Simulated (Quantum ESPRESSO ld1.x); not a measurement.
All-electron atom: Fr41+ in [Kr] 4d10.

Method: non-relativistic Kohn-Sham, LDA (Slater exchange, VWN5 correlation), spin-unpolarised, spherical densities, point nucleus; relativity is left out, which matters for an element this heavy; computed with ld1.x of Quantum ESPRESSO 7.5.

Energy parts (hartree):
total: -21453.7345
kinetic: 21449.3597
electron-nucleus: -47786.5635
Hartree: 5199.0278
exchange-correlation: -315.5586

Orbitals (lengths in bohr, moments of r in powers of bohr):
[
 {"orbital": "1s", "occ.": "2", "eigenvalue (hartree)": "-3347.6174", "<r^4>": "4.116e-07", "<1/r>": "86.40", "<r^2>": "0.0004043"},
 {"orbital": "2s", "occ.": "2", "eigenvalue (hartree)": "-626.4028", "<r^4>": "0.00006507", "<1/r>": "20.43", "<r^2>": "0.006239"},
 {"orbital": "2p", "occ.": "6", "eigenvalue (hartree)": "-607.0125", "<r^4>": "0.00004046", "<1/r>": "20.48", "<r^2>": "0.004587"},
 {"orbital": "3s", "occ.": "2", "eigenvalue (hartree)": "-201.5975", "<r^4>": "0.002042", "<1/r>": "8.075", "<r^2>": "0.03726"},
 {"orbital": "3p", "occ.": "6", "eigenvalue (hartree)": "-192.4214", "<r^4>": "0.001775", "<1/r>": "8.033", "<r^2>": "0.03404"},
 {"orbital": "3d", "occ.": "10", "eigenvalue (hartree)": "-175.3232", "<r^4>": "0.001141", "<1/r>": "7.957", "<r^2>": "0.02588"},
 {"orbital": "4s", "occ.": "2", "eigenvalue (hartree)": "-88.8518", "<r^4>": "0.03066", "<1/r>": "3.931", "<r^2>": "0.1488"},
 {"orbital": "4p", "occ.": "6", "eigenvalue (hartree)": "-84.6915", "<r^4>": "0.03038", "<1/r>": "3.877", "<r^2>": "0.1469"},
 {"orbital": "4d", "occ.": "10", "eigenvalue (hartree)": "-77.1512", "<r^4>": "0.02849", "<1/r>": "3.771", "<r^2>": "0.1395"}
]

The highest occupied level is 4d at -2099.4 eV. Virial ratio -V/T = 2.00020. The density falls to 0.001 e/bohr^3 at r = 0.99 bohr.

Run time: the calculation behind this took 1.4 s of wall time on one thread (processor not recorded).
